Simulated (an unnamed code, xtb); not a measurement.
## Two isomers of C2H10GaN

We compare X, `[CH3][GaH-]([CH3])[NH3+]`, a singlet, with Y, `C[NH2+][GaH2-][CH3]`, a singlet. Both are isolated molecules in the gas phase, relaxed with PBE0-D4/def2-SVP, each in the lowest conformer that the search found.

Runs give these differences E(Y) − E(X): GFN2-xTB −7.3 kcal/mol; HF/STO-3G +1.5 kcal/mol (at GFN2-xTB geometries); r2SCAN-D4/def2-SVP +11.0 kcal/mol (at GFN2-xTB geometries).

Estimate which is lower in electronic energy at CCSD(T)/def2-SVP + ΔMP2/def2-TZVPP, and by roughly how much.

The CCSD(T)/def2-SVP + ΔMP2/def2-TZVPP calculation puts structure X lower, by 13.9 kcal/mol.

The same difference at several levels:

```
                             level          geometry  E(Y) − E(X) (kcal/mol)  departure from the last row (kcal/mol)  job, with rough time for the two
                          GFN2-xTB          GFN2-xTB                      −7.3                                   −21.2                      optimisation
                         HF/STO-3G          GFN2-xTB                      +1.5                                   −12.3              single point, 0.52 s
                r2SCAN-D4/def2-SVP          GFN2-xTB                     +11.0                                    −2.8               single point, 5.4 s
                  PBE0-D4/def2-SVP  PBE0-D4/def2-SVP                     +10.7                                    −3.1                optimisation, 42 s
                       HF/def2-SVP  PBE0-D4/def2-SVP                      +9.3                                    −4.6           part of the CCSD(T) run
                      MP2/def2-SVP  PBE0-D4/def2-SVP                     +11.9                                    −2.0           part of the CCSD(T) run
                  CCSD(T)/def2-SVP  PBE0-D4/def2-SVP                     +10.4                                    −3.5                      single point
CCSD(T)/def2-SVP + ΔMP2/def2-TZVPP  PBE0-D4/def2-SVP                     +13.9                                                        single point, 65 s
```

As drawn, Y has 1 C–N, 1 Ga–H in place of 1 C–Ga, 1 N–H.

GFN2-xTB puts the two in the other order. The largest departure from CCSD(T)/def2-SVP + ΔMP2/def2-TZVPP is that of GFN2-xTB, 21.2 kcal/mol. The last row adds to CCSD(T) the change of the MP2 difference between the two basis sets, here +3.5 kcal/mol, a large step that makes the value less sure.

With thermal terms from frequencies at re-optimised GFN2-xTB minima (ideal gas, soft modes damped towards free rotors, one conformer each, 298.15 K, 1 atm): the zero-point term adds +0.5 kcal/mol; ΔH is +13.7 and ΔG +15.2 kcal/mol.

The correlated steps freeze 12 core orbitals; the filled d shell of Ga is correlated, in a basis made for valence electrons. Programs: unnamed code, xtb 6.7.1; the last row on 2 threads of Arm Neoverse V1 on a shared host.
